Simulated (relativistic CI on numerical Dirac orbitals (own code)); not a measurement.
## Level scheme of Mc V

Method of calculation: Dirac-Coulomb-Breit CI, orbitals from a KLI potential per configuration, a model potential for QED, valence Slater integrals scaled by 0.85, P86 correlation energy added to each configuration (own radial code, finite nucleus).

Configuration list (outside the closed core [Rn] 5f14): 6d¹⁰7s, 6d⁹7s², 6d¹⁰7p, 6d¹⁰7d, 6d⁹7s7p, 6d⁹7s6f, 6d¹⁰7f, 6d¹⁰8s, 6d¹⁰6f, 6d¹⁰8p, 6d⁹7s8s, 6d⁹7s7d, 6d¹⁰9s, 6d⁹7s8p, 6d¹⁰8d, 6d¹⁰9p, 6d¹⁰5g, 6d¹⁰10s, 6d⁹7s9s, 6d¹⁰9d, 6d¹⁰8f, 6d⁹7s8d. Double excitations out of closed p, d and f shells are left out; levels of such configurations are missing from the list, as are those of other unlisted configurations, and high levels can miss mixing partners.

The lowest level is 6d¹⁰7s ²S1/2, with 100 % of that term; Hund's rules for 6d¹⁰7s give ²S with J = 1/2, in agreement.

```csv
No.,Configuration,Term,J,E (cm⁻¹),%,Next component (%),jj configuration (%)
1,6d¹⁰7s,²S,1/2,0,100,,7s (100)
2,6d⁹7s²,²D,5/2,40143,100,,6d5/2^5 (100)
3,6d⁹7s²,²D,3/2,77733,100,,6d3/2^3 6d5/2^6 (100)
4,6d¹⁰7p,²P°,1/2,94009,97,1 6d⁹7s7p ²P°,7p1/2 (97)
5,6d⁹7s7p,⁴P°,5/2,117565,45,30 ⁴D°,6d5/2^5 7s 7p1/2 (99)
6,6d⁹7s7p,⁴F°,7/2,128484,43,33 ²F°,6d5/2^5 7s 7p1/2 (98)
7,6d⁹7s7p,²F°,5/2,131683,42,27 ⁴F°,6d5/2^5 7s 7p1/2 (94)
8,6d⁹7s7p,²P°,3/2,132454,27,27 ⁴D°,6d5/2^5 7s 7p1/2 (92)
9,6d⁹7s7p,⁴F°,3/2,157206,75,17 ²D°,6d3/2^3 6d5/2^6 7s 7p1/2 (97)
10,6d¹⁰7p,²P°,3/2,168690,82,9 6d⁹7s7p ²P°,7p3/2 (82)
11,6d⁹7s7p,²F°,5/2,170044,45,31 ⁴F°,6d3/2^3 6d5/2^6 7s 7p1/2 (94)
12,6d⁹7s7p,⁴D°,1/2,174396,62,24 ²P°,6d3/2^3 6d5/2^6 7s 7p1/2 (92)
13,6d⁹7s7p,²P°,3/2,175173,25,22 ⁴P°,6d3/2^3 6d5/2^6 7s 7p1/2 (80)
14,6d⁹7s7p,⁴F°,9/2,194481,100,,6d5/2^5 7s 7p3/2 (100)
15,6d⁹7s7p,²D°,5/2,202102,42,30 ⁴P°,6d5/2^5 7s 7p3/2 (97)
16,6d⁹7s7p,⁴D°,7/2,202517,68,22 ²F°,6d5/2^5 7s 7p3/2 (99)
17,6d⁹7s7p,²P°,3/2,204515,36,33 ⁴P°,6d5/2^5 7s 7p3/2 (93)
18,6d⁹7s7p,²P°,1/2,207689,79,18 ⁴P°,6d5/2^5 7s 7p3/2 (94)
19,6d⁹7s7p,²F°,7/2,215723,76,21 ⁴F°,6d5/2^5 7s 7p3/2 (93)
20,6d⁹7s7p,²P°,3/2,216717,69,21 ²D°,6d5/2^5 7s 7p3/2 (94)
21,6d⁹7s7p,²D°,5/2,220445,66,19 ²F°,6d5/2^5 7s 7p3/2 (94)
22,6d⁹7s7p,⁴P°,1/2,232813,69,19 ⁴D°,6d3/2^3 6d5/2^6 7s 7p3/2 (97)
23,6d⁹7s7p,⁴D°,3/2,238296,46,25 ⁴P°,6d3/2^3 6d5/2^6 7s 7p3/2 (97)
24,6d⁹7s7p,⁴D°,5/2,241061,30,24 ⁴F°,6d3/2^3 6d5/2^6 7s 7p3/2 (97)
25,6d⁹7s7p,²F°,7/2,241325,67,26 ⁴F°,6d3/2^3 6d5/2^6 7s 7p3/2 (95)
26,6d⁹7s7p,²P°,1/2,254380,82,16 ⁴D°,6d3/2^3 6d5/2^6 7s 7p3/2 (97)
27,6d⁹7s7p,²F°,5/2,255336,61,27 ²D°,6d3/2^3 6d5/2^6 7s 7p3/2 (94)
28,6d¹⁰8s,²S,1/2,257173,99,1 6d⁹7s7d ²S,8s (99)
29,6d⁹7s7p,²D°,3/2,259458,74,15 ²P°,6d3/2^3 6d5/2^6 7s 7p3/2 (95)
30,6d¹⁰7d,²D,3/2,265409,99,,7d3/2 (99)
31,6d¹⁰7d,²D,5/2,271213,99,1 6d⁹7s7d ²D,7d5/2 (99)
32,6d¹⁰6f,²F°,7/2,280889,96,2 6d⁹7s7p ²F°,6f7/2 (96)
33,6d¹⁰6f,²F°,5/2,281443,96,2 6d⁹7s7p ²F°,6f5/2 (96)
34,6d¹⁰8p,²P°,1/2,287619,99,1 6d⁹7s6f ²P°,8p1/2 (99)
35,6d⁹7s8s,⁴D,7/2,293318,98,2 6d⁹7s7d ⁴D,6d5/2^5 7s 8s (98)
36,6d⁹7s8s,²D,5/2,296488,49,48 ⁴D,6d5/2^5 7s 8s (96)
37,6d⁹7s7d,⁴S,3/2,300005,47,40 ⁴P,6d5/2^5 7s 7d3/2 (90)
38,6d⁹7s8s,²D,3/2,301908,65,29 ⁴D,6d5/2^5 7s 8s (91)
39,6d⁹7s7d,²G,9/2,303722,47,46 ⁴G,6d5/2^5 7s 7d3/2 (99)
40,6d⁹7s8s,²D,5/2,303768,40,27 6d⁹7s7d ⁴D,6d5/2^5 7s 7d3/2 (50)
41,6d⁹7s8s,²D,5/2,304572,41,16 6d⁹7s7d ⁴D,6d5/2^5 7s 8s (55)
42,6d⁹7s7d,⁴F,7/2,305369,38,22 ⁴D,6d5/2^5 7s 7d3/2 (97)
43,6d⁹7s6f,⁴P°,1/2,306594,95,5 ⁴D°,6d5/2^5 7s 6f5/2 (95)
44,6d⁹7s7d,⁴G,11/2,308070,100,,6d5/2^5 7s 7d5/2 (100)
45,6d⁹7s6f,⁴P°,3/2,308890,76,19 ⁴D°,6d5/2^5 7s 6f5/2 (72)
46,6d⁹7s7d,²P,3/2,309062,37,28 ⁴D,6d5/2^5 7s 7d5/2 (76)
47,6d⁹7s7d,²S,1/2,309090,32,30 ⁴P,6d5/2^5 7s 7d3/2 (95)
48,6d⁹7s7d,²G,7/2,309849,41,30 ⁴D,6d5/2^5 7s 7d3/2 (65)
49,6d¹⁰8p,²P°,3/2,310376,92,3 6d⁹7s6f ²P°,8p3/2 (92)
50,6d⁹7s7d,⁴P,5/2,311187,28,23 ⁴F,6d5/2^5 7s 7d5/2 (66)
51,6d⁹7s6f,⁴H°,13/2,311380,100,,6d5/2^5 7s 6f7/2 (100)
52,6d⁹7s7d,⁴F,9/2,311604,68,28 ²G,6d5/2^5 7s 7d5/2 (100)
53,6d⁹7s7d,²P,1/2,311788,54,26 ²S,6d5/2^5 7s 7d5/2 (98)
54,6d⁹7s6f,⁴P°,5/2,312218,47,40 ⁴D°,6d5/2^5 7s 6f7/2 (57)
55,6d⁹7s7d,²P,3/2,312284,53,27 ²D,6d5/2^5 7s 7d3/2 (80)
56,6d⁹7s7d,²F,7/2,312456,58,24 ⁴D,6d5/2^5 7s 7d5/2 (67)
57,6d⁹7s7d,²D,5/2,313809,55,27 ²F,6d5/2^5 7s 7d3/2 (68)
58,6d⁹7s6f,⁴H°,11/2,314390,71,19 ²H°,6d5/2^5 7s 6f5/2 (75)
59,6d⁹7s6f,⁴F°,7/2,315987,48,43 ⁴D°,6d5/2^5 7s 6f5/2 (54)
60,6d⁹7s6f,⁴F°,9/2,316837,54,31 ⁴G°,6d5/2^5 7s 6f5/2 (51)
61,6d⁹7s7d,²G,9/2,316855,59,25 ⁴G,6d5/2^5 7s 7d5/2 (96)
62,6d⁹7s7d,²D,3/2,317434,49,23 ²P,6d5/2^5 7s 7d5/2 (95)
63,6d⁹7s6f,⁴F°,5/2,317964,43,33 ²D°,6d5/2^5 7s 6f5/2 (60)
64,6d⁹7s6f,⁴H°,9/2,318265,35,26 ²H°,6d5/2^5 7s 6f5/2 (59)
65,6d⁹7s7d,²D,5/2,318391,36,31 ²F,6d5/2^5 7s 7d5/2 (95)
66,6d⁹7s6f,⁴G°,11/2,319020,65,35 ²H°,6d5/2^5 7s 6f7/2 (94)
67,6d⁹7s6f,²D°,3/2,319041,48,39 ⁴F°,6d5/2^5 7s 6f7/2 (55)
68,6d⁹7s7d,²F,7/2,319353,50,22 ⁴F,6d5/2^5 7s 7d5/2 (94)
69,6d⁹7s6f,²P°,1/2,320249,60,39 ⁴D°,6d5/2^5 7s 6f5/2 (98)
70,6d⁹7s6f,⁴G°,7/2,321494,33,22 ²F°,6d5/2^5 7s 6f5/2 (60)
```

Energies count from the lowest computed level; ° marks odd parity. Filled j subshells are mostly left out of the jj labels.

The mean weight of the leading LS term, summed over parents, in these 70 levels is 63 %, and that of the leading jj configuration (from the same eigenvectors) 88 %, so jj coupling describes them better and the LS labels are nominal.

At this charge configurations can still be misplaced by up to about 7 % of their energy. Levels and lines within the n = 5 or 6 shells can be off by up to 10 % or somewhat more, and those that change n by about 2 %, since core polarisation is missing.

LS names give the leading component of a level, which can be under half, so a name can repeat, a term be missing and a line seem to break the LS rules.

Run time: the calculation behind this took 3.8 s of wall time on one thread of Arm Neoverse V1. The host was shared with other jobs.
